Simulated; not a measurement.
Breaking the Pb1–Cl3 bond in ClHPb (SMILES [Cl][PbH]) (multiplicity 1 held, fragments rigid). Energies count from the point at 2.493 Å.
Geometry at that point (charge 0, multiplicity 1):
```xyz
3

Pb    -0.218    -0.213     0.294
H     -1.378    -0.887    -0.999
Cl     1.133     1.077    -1.357
```

Restricted levels (R-, RO-) in cc, def2 and unpolarised 6-31G sets keep to the state of the molecule at rest. Active spaces are followed from a long bond inwards. Of the coupled-cluster curves, these end over 12 kcal/mol above U-CCSD(T), on another limit or by the restricted method's failure: R-CCSD/def2-SVP. Curves can end on different states.

Cores are frozen in the correlated methods. Filled d and f shells under p-block atoms count as core.

Run with an electronic-structure code (Gaussian basis) for Hartree–Fock, density functionals and correlated methods.  In def2 rows elements past Kr take small-core potentials, without spin–orbit coupling.

Energies in kcal/mol.

| R (Å) | R-HF/def2-SVP | R-CCSD/def2-SVP | R-CCSD(T)/def2-SVP | R-CCSDT(Q)/def2-SVP | FIC-NEVPT4(SD) on CASSCF(6,4)/def2-SVP | FIC-MRCISD+Q on CASSCF(6,4)/def2-SVP |
|---|---|---|---|---|---|---|
| 1.995 | 70.7 | 70.6 | 70.9 | 71.0 | 71.0 | 70.9 |
| 2.244 | 12.8 | 12.5 | 12.7 | 12.8 | 12.9 | 12.8 |
| 2.493 | 0.0 | 0.0 | 0.0 | 0.0 | 0.0 | 0.0 |
| 2.743 | 5.4 | 5.8 | 5.7 | 5.5 | 5.6 | 5.6 |
| 2.992 | 17.2 | 17.9 | 17.6 | 17.3 | 17.4 | 17.4 |
| 3.366 | 36.9 | 37.8 | 37.1 | 36.3 | 36.7 | 36.6 |
| 3.740 | 54.9 | 55.2 | 53.6 | 52.1 | 52.8 | 52.8 |
| 4.363 | 78.8 | 75.9 | 68.6 | 66.7 | 69.4 | 69.4 |
| 4.986 | 95.7 | 86.5 | 54.4 | 69.6 | 74.7 | 74.7 |
| 5.734 | 108.8 | 91.2 | -7.4 | 64.6 | 76.3 | 75.9 |
| 6.732 | 118.9 | 92.7 | -66.3 | 61.9 | 76.3 | 76.2 |
| 7.978 | 126.0 | 92.9 | -61.0 | 64.4 | 76.3 | 76.3 |

Doubts at one or more of the structures used: a restricted determinant that unrestricted orbitals would lower (R-HF/def2-SVP, R-CCSD/def2-SVP, R-CCSD(T)/def2-SVP, R-CCSDT(Q)/def2-SVP); T1 above 0.05 (R-CCSD/def2-SVP, R-CCSD(T)/def2-SVP, R-CCSDT(Q)/def2-SVP); other coupled-cluster roots lie near (R-CCSD/def2-SVP, R-CCSD(T)/def2-SVP, R-CCSDT(Q)/def2-SVP); active orbitals that take no part (FIC-NEVPT4(SD) on CASSCF(6,4)/def2-SVP, FIC-MRCISD+Q on CASSCF(6,4)/def2-SVP).

The program is a code for electronic structure.
